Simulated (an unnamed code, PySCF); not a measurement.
C3H5N2, SMILES c1c[nH][nH+]c1, charge +1. Atoms are numbered in the order given.

```xyz
10

C      0.0000     0.0000     1.2420
C      0.0000    -1.1135     0.4017
N      0.0000    -0.6719    -0.8695
N      0.0000     0.6719    -0.8695
C      0.0000     1.1135     0.4017
H      0.0000     0.0000     2.3287
H      0.0000    -2.1796     0.6204
H      0.0000    -1.2046    -1.7390
H      0.0000     1.2046    -1.7390
H      0.0000     2.1796     0.6204
```
Charge +1, spin multiplicity 1.

Geometry: TPSSh-D3(BJ)/def2-SVP. The isomer is the one that the SMILES or the coordinates give; other isomers of the formula were not compared.

Two levels are set side by side: PBE-D3(BJ)/def2-SVP (unnamed code) and TPSSh-D3(BJ)/def2-SVP (PySCF). Each level has its own optimised geometry; the coordinates shown are those of the second. Frequencies come from the Hessian of PySCF at each geometry. Differences are taken from unrounded values.

```
quantity                            TPSSh-D3(BJ)  PBE-D3(BJ)  PBE-D3(BJ) minus TPSSh-D3(BJ)
----------------------------------  ------------  ----------  -----------------------------
mean bond length (Å)                       1.213       1.219                          0.006
bond C1–C2 (Å)                             1.395       1.401                          0.006
bond C1–C5 (Å)                             1.395       1.401                          0.006
bond C2–N3 (Å)                             1.346       1.351                          0.006
bond N3–N4 (Å)                             1.344       1.348                          0.004
bond N4–C5 (Å)                             1.346       1.351                          0.006
bond C1–H6 (Å)                             1.087       1.095                          0.008
bond C2–H7 (Å)                             1.088       1.097                          0.009
bond N3–H8 (Å)                             1.020       1.026                          0.006
bond N4–H9 (Å)                             1.020       1.026                          0.006
bond C5–H10 (Å)                            1.088       1.097                          0.009
highest harmonic wavenumber (cm⁻¹)          3587        3526                            -60
mean harmonic wavenumber (cm⁻¹)             1543        1506                            -37
zero-point energy (kcal/mol)               52.94       51.68                          -1.26
```

GGA bonds tend to be longer and softer than those of functionals with exact exchange. Differences between two approximate levels are no errors against the true value.
